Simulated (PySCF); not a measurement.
Species: C₆H₁₃Si (doublet state).
Structure used (GFN2-xTB), in Å, numbered top down from 1:
```
atom  x, y, z in Å
C1    -2.414   -1.233   -0.471
C2    -1.416   -0.429    0.239
C3    -1.118    0.916   -0.436
C4     0.035    1.589    0.309
Si5    1.219    0.158    0.752
C6     2.770    0.110   -0.342
C7    -0.059   -1.189    0.315
H8    -3.064   -1.904    0.057
H9    -2.392   -1.290   -1.543
H10   -1.743   -0.243    1.268
H11   -2.011    1.543   -0.445
H12   -0.830    0.728   -1.472
H13    0.481    2.373   -0.301
H14   -0.346    2.070    1.210
H15    1.581    0.144    2.179
H16    2.518    0.156   -1.397
H17    3.421    0.950   -0.121
H18    3.340   -0.798   -0.176
H19    0.151   -1.636   -0.657
H20   -0.128   -2.005    1.031
```

The hyperfine couplings belong to this conformer and change with its torsions.

The species is `[CH2][C@@H]1CC[Si@H](C)C1` [radical].

Computed, not measured: UKS B3LYP, pcH-1 on C H Si, non-relativistic, mean-field spin-orbit, GIAO in PySCF 2.14.0. Isolated species at its GFN2-xTB geometry (one conformer only). A GFN2-xTB geometry isn't a minimum of the functional, and hyperfine couplings can be far from their values at a DFT geometry. Stability of the SCF solution: not tested.

Where do the isotropic ENDOR lines of H8/H9, H10, H15, H20, H13, H11, H12 and H16/H17/H18 fall at 1218.5 mT, to first order?

ν± = |νn ± a/2|, one line for each electron-spin manifold; νn = |g_N| × 7.62259 MHz/T × B.

```
     nuclei  isotope     g_N  νn (MHz)  a_iso (MHz)  lower line (MHz)  upper line (MHz)
      H8/H9       1H  5.5857     51.88       -61.06             21.35             82.41
        H10       1H  5.5857     51.88        18.91             42.42             61.34
        H15       1H  5.5857     51.88         4.45             49.66             54.11
        H20       1H  5.5857     51.88        -4.42             49.67             54.09
        H13       1H  5.5857     51.88         3.16             50.30             53.46
        H11       1H  5.5857     51.88        -2.26             50.75             53.01
        H12       1H  5.5857     51.88        -1.89             50.94             52.82
H16/H17/H18       1H  5.5857     51.88         0.65             51.56             52.20
```

Which pairs are centred on the nuclear Larmor frequency, and which on half the coupling?

Centred on νn, since |a| < 2νn: H8/H9, H10, H15, H20, H13, H11, H12 and H16/H17/H18. No pair has |a| > 2νn.

Nuclei that the bonding pattern makes equivalent are averaged, as if the motion that swaps them (rotation, inversion, ring flip) were fast.

The Mulliken spin populations are largest on C1 (+1.07) and C2 (-0.09). C1 is the only atom above +0.15. The positive populations add up to 1.18 and the negative ones to -0.18, together 2S = 1. The angles at C1 add up to 359.1°, so it is planar; its axial dipolar tensor and the negative couplings of its protons fit spin in a p orbital normal to that plane.

The PySCF run behind this (20 atoms in its input) needed 2.2 min of wall time on one thread of Arm Neoverse V1, with a peak memory of 1.1 GiB. The host was shared with other jobs, which can slow a run.
